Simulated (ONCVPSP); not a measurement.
## uranium (U): ONCV pseudisation with PBE, scalar-relativistic reference atom.

ONCVPSP 4.0.1 was run on this input:

```
# ATOM AND REFERENCE CONFIGURATION
# atsym  z   nc   nv     iexc    psfile
  U 92.00   13    5        4      upf
#
#   n    l    f
    1    0    2.00
    2    0    2.00
    2    1    6.00
    3    0    2.00
    3    1    6.00
    3    2   10.00
    4    0    2.00
    4    1    6.00
    4    2   10.00
    4    3   14.00
    5    0    2.00
    5    1    6.00
    5    2   10.00
    5    3    3.00
    6    0    2.00
    6    1    6.00
    6    2    1.00
    7    0    1.50
#
# PSEUDOPOTENTIAL AND OPTIMIZATION
# lmax
    3
#
#   l,   rc,      ep,       ncon, nbas, qcut
    0    2.50    0.00    4    9    5.00
    1    2.40    0.00    4    9    5.80
    2    3.85    0.00    4    9    4.40
    3    1.80    0.00    4    9    9.80
#
# LOCAL POTENTIAL
# lloc, lpopt,  rc(5),   dvloc0
    4    4    1.75    0.00
#
# VANDERBILT-KLEINMAN-BYLANDER PROJECTORs
# l, nproj, debl
    0    3    3.30
    1    2    2.30
    2    2    1.00
    3    2    1.70
#
# MODEL CORE CHARGE
# icmod, fcfact, rcfact
    3    3.50    1.45
#
# LOG DERIVATIVE ANALYSIS
# epsh1, epsh2, depsh
   -3.00    5.00    0.02
#
# OUTPUT GRID
# rlmax, drl
    6.00    0.01
#
# TEST CONFIGURATIONS
# ncnf
    4
# nvcnf
#   n    l    f
    5
    5    3    3.00
    6    0    2.00
    6    1    6.00
    6    2    1.00
    7    0    2.00
#
    5
    5    3    3.00
    6    0    2.00
    6    1    6.00
    6    2    1.00
    7    0    1.00
#
    5
    5    3    3.00
    6    0    2.00
    6    1    6.00
    6    2    1.00
    7    0    0.00
#
    6
    5    3    3.00
    6    0    2.00
    6    1    6.00
    6    2    1.00
    7    0    1.00
    7    1    1.00
#
```

Command:

```bash
oncvpsp.x < U.dat > U.out
```

The program printed (shortened: citation, most of the input echo, consistency checks and plot data are left out):

```
ONCVPSP  (Optimized Norm-Conservinng Vanderbilt PSeudopotential)
scalar-relativistic version 4.0.1

#   n    l    f        energy (Ha)
    1    0    2.00    -4.2671041E+03
    2    0    2.00    -7.9791840E+02
    2    1    6.00    -6.6242369E+02
    3    0    2.00    -2.0153900E+02
    3    1    6.00    -1.6394753E+02
    3    2   10.00    -1.3146028E+02
    4    0    2.00    -5.1440260E+01
    4    1    6.00    -3.9168102E+01
    4    2   10.00    -2.6855817E+01
    4    3   14.00    -1.3805554E+01
    5    0    2.00    -1.1509139E+01
    5    1    6.00    -7.7212889E+00
    5    2   10.00    -3.7436174E+00
    5    3    3.00    -2.2890005E-01
    6    0    2.00    -1.8654865E+00
    6    1    6.00    -9.6083923E-01
    6    2    1.00    -1.8342376E-01
    7    0    1.50    -2.4565491E-01

Reference configufation results
  iterations    28
  all-electron total energy (Ha)   -2.79789614D+04

Begin loop to  construct optimized pseudo wave functions
and semi-local pseudopoentials for all angular momenta

   Wellstate for l =  0  n =  9
     eigenvalue =   3.0543
     asymptotic potential =   3.5543
     half-point radius =  3.9163

Calculating optimized projector #   1

 for l=   0

    Fraction of norm inside rc  0.972084
    Optimizing pswf for qcut=   5.00 a_B^-1,  ecut=  12.50 Ha
    Residual kinetic energy error=  1.97D-06 Ha

    Energy error per electron        Cutoff
         Ha          eV             Ha
         0.01000     0.27211        6.04
         0.00100     0.02721        8.41
         0.00010     0.00272       10.20
         0.00001     0.00027       11.52

Calculating optimized projector #   2

 for l=   0

    Fraction of norm inside rc  0.108931
    Optimizing pswf for qcut=   5.00 a_B^-1,  ecut=  12.50 Ha
    Residual kinetic energy error=  4.19D-06 Ha

    Energy error per electron        Cutoff
         Ha          eV             Ha
         0.01000     0.27211        4.83
         0.00100     0.02721        8.22
         0.00010     0.00272       10.29
         0.00001     0.00027       11.87

Calculating optimized projector #   3

 for l=   0

    Fraction of norm inside rc  0.142102
    Optimizing pswf for qcut=   5.00 a_B^-1,  ecut=  12.50 Ha
    Residual kinetic energy error=  2.57D-04 Ha

    Energy error per electron        Cutoff
         Ha          eV             Ha
         0.01000     0.27211        9.04
         0.00100     0.02721       11.11
         0.00010     0.00272       20.49
         0.00001     0.00027       54.24

   Wellstate for l =  1  n =  8
     eigenvalue =   1.3392
     asymptotic potential =   1.8392
     half-point radius =  4.3000

Calculating optimized projector #   1

 for l=   1

    Fraction of norm inside rc  0.840912
    Optimizing pswf for qcut=   5.81 a_B^-1,  ecut=  16.86 Ha
    Residual kinetic energy error=  7.53D-07 Ha

    Energy error per electron        Cutoff
         Ha          eV             Ha
         0.01000     0.27211        7.18
         0.00100     0.02721       10.86
         0.00010     0.00272       13.14
         0.00001     0.00027       15.04

Calculating optimized projector #   2

 for l=   1

    Fraction of norm inside rc  0.142824
    Optimizing pswf for qcut=   5.81 a_B^-1,  ecut=  16.86 Ha
    Residual kinetic energy error=  7.67D-06 Ha

    Energy error per electron        Cutoff
         Ha          eV             Ha
         0.01000     0.27211        8.36
         0.00100     0.02721       12.36
         0.00010     0.00272       14.68
         0.00001     0.00027       17.17

   Wellstate for l =  2  n =  8
     eigenvalue =   0.8166
     asymptotic potential =   1.3166
     half-point radius =  6.5207

Calculating optimized projector #   1

 for l=   2

    Fraction of norm inside rc  0.764284
    Optimizing pswf for qcut=   4.40 a_B^-1,  ecut=   9.69 Ha
    Residual kinetic energy error=  2.88D-09 Ha

    Energy error per electron        Cutoff
         Ha          eV             Ha
         0.01000     0.27211        3.45
         0.00100     0.02721        4.86
         0.00010     0.00272        6.13
         0.00001     0.00027        7.06

Calculating optimized projector #   2

 for l=   2

    Fraction of norm inside rc  0.304643
    Optimizing pswf for qcut=   4.40 a_B^-1,  ecut=   9.69 Ha
    Residual kinetic energy error=  2.65D-08 Ha

    Energy error per electron        Cutoff
         Ha          eV             Ha
         0.01000     0.27211        4.10
         0.00100     0.02721        5.38
         0.00010     0.00272        6.46
         0.00001     0.00027        7.37

   Wellstate for l =  3  n =  7
     eigenvalue =   1.4711
     asymptotic potential =   1.9711
     half-point radius =  4.5419

Calculating optimized projector #   1

 for l=   3

    Fraction of norm inside rc  0.743981
    Optimizing pswf for qcut=   9.81 a_B^-1,  ecut=  48.08 Ha
    Residual kinetic energy error=  8.07D-07 Ha

    Energy error per electron        Cutoff
         Ha          eV             Ha
         0.01000     0.27211       30.50
         0.00100     0.02721       36.31
         0.00010     0.00272       40.97
         0.00001     0.00027       44.33

Calculating optimized projector #   2

 for l=   3

    Fraction of norm inside rc  0.081683
    Optimizing pswf for qcut=   9.81 a_B^-1,  ecut=  48.08 Ha
    Residual kinetic energy error=  1.81D-06 Ha

    Energy error per electron        Cutoff
         Ha          eV             Ha
         0.01000     0.27211       29.02
         0.00100     0.02721       36.06
         0.00010     0.00272       41.28
         0.00001     0.00027       45.23

Construct Vanderbilt / Kleinmman-Bylander projectors

B matrix Hermiticity error, ll=   0
   1   2    1.6428E-04
   1   3    6.1084E-04
   2   3   -1.8030E-04

  Orthonormal projector coefficients  6.7923E+00  1.8555E+00  2.8841E-01

B matrix Hermiticity error, ll=   1
   1   2   -2.4761E-04

  Orthonormal projector coefficients  4.4671E+00  7.9709E-01

B matrix Hermiticity error, ll=   2
   1   2   -4.8871E-05

  Orthonormal projector coefficients  2.2671E+00  2.8689E-01

B matrix Hermiticity error, ll=   3
   1   2   -2.2993E-04

  Orthonormal projector coefficients -8.1925E+00 -2.0976E+00

Model core correction analysis
  based on d2Exc/dn_idn_j

d2excae - all-electron derivatives

   -1.495638D-02   -1.609528D-02   -1.296846D-02   -5.949031D-03
   -3.263555D-03
   -1.609503D-02   -2.315856D-02   -1.842424D-02   -5.280425D-03
   -1.658019D-03
   -1.296817D-02   -1.842419D-02   -2.026193D-02   -1.042764D-02
   -3.566772D-03
   -5.948684D-03   -5.280207D-03   -1.042735D-02   -1.794980D-02
   -1.779712D-02
   -3.262691D-03   -1.657589D-03   -3.565292D-03   -1.779465D-02
   -2.588653D-02

d2excps - pseudofunction derivatives with no core correction

   -3.082590D-02   -2.813755D-02   -1.899875D-02   -7.013291D-03
   -4.411926D-03
   -2.813642D-02   -3.278942D-02   -2.046769D-02   -6.055145D-03
   -2.881974D-03
   -1.899931D-02   -2.046805D-02   -2.141189D-02   -1.081884D-02
   -3.849383D-03
   -7.013069D-03   -6.054990D-03   -1.081856D-02   -1.791370D-02
   -1.789500D-02
   -4.411203D-03   -2.881775D-03   -3.847879D-03   -1.789252D-02
   -2.604659D-02

rms 2nd derivative error    5.391228E-03

rmatch, rhocmatch    1.2219    4.9048

Teter function model core charge with specified parameters

d2excps - pseudofunction derivatives with core correction

   -1.965291D-02   -1.880258D-02   -1.445396D-02   -6.345639D-03
   -3.584663D-03
   -1.880261D-02   -1.997803D-02   -1.599266D-02   -5.408665D-03
   -1.697869D-03
   -1.445382D-02   -1.599251D-02   -1.857865D-02   -1.029901D-02
   -3.581485D-03
   -6.345333D-03   -5.408455D-03   -1.029874D-02   -1.772864D-02
   -1.782000D-02
   -3.583816D-03   -1.697440D-03   -3.580005D-03   -1.781748D-02
   -2.586898D-02

rms 2nd derivative error    1.631532E-03

Pseudoatom total energy  -51.805035

Diagnostic tests using Vanderbilt-Kleinman-Bylander pseudopotentials
  1 or more projectors used as specified by nproj input data

   l    rcore       rmatch      e in        delta e   norm test  slope test

   0   2.5048409   2.5808933  -1.8654865   0.0000010   1.0001522   1.0001427
   0   2.5048409   2.5808933  -0.2456549   0.0000011   1.0000254   1.0000209
   0   2.5048409   2.5808933   3.0543451   0.0000075   1.0003450   1.0003450

   1   2.4021177   2.4750512  -0.9608392  -0.0000012   1.0000848   1.0000906
   1   2.4021177   2.4750512   1.3391608   0.0000273   1.0002141   1.0002141

   2   3.8533172   3.9703122  -0.1834238  -0.0000001   1.0000249   1.0000279
   2   3.8533172   3.9703122   0.8165762   0.0000052   1.0000751   1.0000751

   3   1.8025661   1.8572959  -0.2289000   0.0000016   1.0001552   1.0001476
   3   1.8025661   1.8572959   1.4711000   0.0000311   1.0003295   1.0003295

 Testing for bound ghosts
   n   l    E NL Schr. Eq   E Basis Diag.   E Cutoff

   1   0       -1.865486       -1.865486     71.78
   2   0       -0.245654       -0.236672     71.78

   2   1       -0.960840       -0.960836     68.66

   3   2       -0.183424       -0.183368     29.88

   4   3       -0.228898       -0.227274    151.94

 Testing for highly-localized positive-energy ghosts
       l    <radius>/rc     E Basis Diag.   E Cutoff

       0        0.519654        6.207115     71.78  WARNING - GHOST(+)

Test configuration 0

   n   l     f        eae           eps        diff
   1   0  2.0000-4267.10413384
   2   0  2.0000 -797.91840131
   2   1  6.0000 -662.42368946
   3   0  2.0000 -201.53899507
   3   1  6.0000 -163.94752636
   3   2 10.0000 -131.46027551
   4   0  2.0000  -51.44025996
   4   1  6.0000  -39.16810220
   4   2 10.0000  -26.85581700
   4   3 14.0000  -13.80555405
   5   0  2.0000  -11.50913868
   5   1  6.0000   -7.72128894
   5   2 10.0000   -3.74361738
   5   3  3.0000   -0.22890005   -0.22889847    1.58D-06
   6   0  2.0000   -1.86548654   -1.86548557    9.69D-07
   6   1  6.0000   -0.96083923   -0.96084045   -1.21D-06
   6   2  1.0000   -0.18342376   -0.18342384   -8.31D-08
   7   0  1.5000   -0.24565491   -0.24565379    1.11D-06

    Total energies and differences
      AE_ref= -2.79789614D+04  AE_tst= -2.79789614D+04  dif=  0.00D+00
      PS_ref= -5.18050350D+01  PS_tst= -5.18050350D+01  dif= -3.55D-14
      PSP excitation error=  3.55D-14

Test configuration 1

   n   l     f        eae           eps        diff
   1   0  2.0000-4266.99739060
   2   0  2.0000 -797.81210092
   2   1  6.0000 -662.31737987
   3   0  2.0000 -201.43285150
   3   1  6.0000 -163.84138161
   3   2 10.0000 -131.35414117
   4   0  2.0000  -51.33406810
   4   1  6.0000  -39.06190904
   4   2 10.0000  -26.74963220
   4   3 14.0000  -13.69938642
   5   0  2.0000  -11.40296255
   5   1  6.0000   -7.61509105
   5   2 10.0000   -3.63739644
   5   3  3.0000   -0.12281280   -0.12262174    1.91D-04
   6   0  2.0000   -1.75877753   -1.75858951    1.88D-04
   6   1  6.0000   -0.85401921   -0.85411090   -9.17D-05
   6   2  1.0000   -0.08546533   -0.08553496   -6.96D-05
   7   0  2.0000   -0.15559177   -0.15556521    2.66D-05

    Total energies and differences
      AE_ref= -2.79789614D+04  AE_tst= -2.79790613D+04  dif= -1.00D-01
      PS_ref= -5.18050350D+01  PS_tst= -5.19050734D+01  dif= -1.00D-01
      PSP excitation error=  5.38D-05

Test configuration 2

   n   l     f        eae           eps        diff
   1   0  2.0000-4267.22104313
   2   0  2.0000 -798.03478132
   2   1  6.0000 -662.54008018
   3   0  2.0000 -201.65515105
   3   1  6.0000 -164.06368288
   3   2 10.0000 -131.57642469
   4   0  2.0000  -51.55645930
   4   1  6.0000  -39.28430099
   4   2 10.0000  -26.97200460
   4   3 14.0000  -13.92171809
   5   0  2.0000  -11.62527633
   5   1  6.0000   -7.83744214
   5   2 10.0000   -3.85978547
   5   3  3.0000   -0.34461621   -0.34486235   -2.46D-04
   6   0  2.0000   -1.98209116   -1.98233298   -2.42D-04
   6   1  6.0000   -1.07717929   -1.07708545    9.38D-05
   6   2  1.0000   -0.28935521   -0.28927203    8.32D-05
   7   0  1.0000   -0.34140755   -0.34145257   -4.50D-05

    Total energies and differences
      AE_ref= -2.79789614D+04  AE_tst= -2.79788149D+04  dif=  1.46D-01
      PS_ref= -5.18050350D+01  PS_tst= -5.16584737D+01  dif=  1.47D-01
      PSP excitation error= -9.02D-05

Test configuration 3

   n   l     f        eae           eps        diff
   1   0  2.0000-4267.48099150
   2   0  2.0000 -798.29341720
   2   1  6.0000 -662.79873955
   3   0  2.0000 -201.91315867
   3   1  6.0000 -164.32168918
   3   2 10.0000 -131.83442462
   4   0  2.0000  -51.81452513
   4   1  6.0000  -39.54235726
   4   2 10.0000  -27.23002865
   4   3 14.0000  -14.17967858
   5   0  2.0000  -11.88304480
   5   1  6.0000   -8.09520317
   5   2 10.0000   -4.11751043
   5   3  3.0000   -0.60026365   -0.60124837   -9.85D-04
   6   0  2.0000   -2.24016461   -2.24115031   -9.86D-04
   6   1  6.0000   -1.33317638   -1.33292037    2.56D-04
   6   2  1.0000   -0.52111479   -0.52085299    2.62D-04

    Total energies and differences
      AE_ref= -2.79789614D+04  AE_tst= -2.79783721D+04  dif=  5.89D-01
      PS_ref= -5.18050350D+01  PS_tst= -5.12153701D+01  dif=  5.90D-01
      PSP excitation error= -4.39D-04

Test configuration 4

   n   l     f        eae           eps        diff
   1   0  2.0000-4267.04869608
   2   0  2.0000 -797.86291075
   2   1  6.0000 -662.36817845
   3   0  2.0000 -201.48348977
   3   1  6.0000 -163.89201841
   3   2 10.0000 -131.40477254
   4   0  2.0000  -51.38481711
   4   1  6.0000  -39.11265979
   4   2 10.0000  -26.80037323
   4   3 14.0000  -13.75010226
   5   0  2.0000  -11.45372653
   5   1  6.0000   -7.66587431
   5   2 10.0000   -3.68822258
   5   3  3.0000   -0.17322387   -0.17341448   -1.91D-04
   6   0  2.0000   -1.81060149   -1.81073390   -1.32D-04
   6   1  6.0000   -0.90531427   -0.90516412    1.50D-04
   6   2  1.0000   -0.12473262   -0.12467435    5.83D-05
   7   0  1.0000   -0.18674300   -0.18677449   -3.15D-05
   7   1  1.0000   -0.06588567   -0.06588826   -2.58D-06

    Total energies and differences
      AE_ref= -2.79789614D+04  AE_tst= -2.79789442D+04  dif=  1.71D-02
      PS_ref= -5.18050350D+01  PS_tst= -5.17879266D+01  dif=  1.71D-02
      PSP excitation error=  2.79D-06
```

The run took about 6.7 s on one core of a shared server CPU.
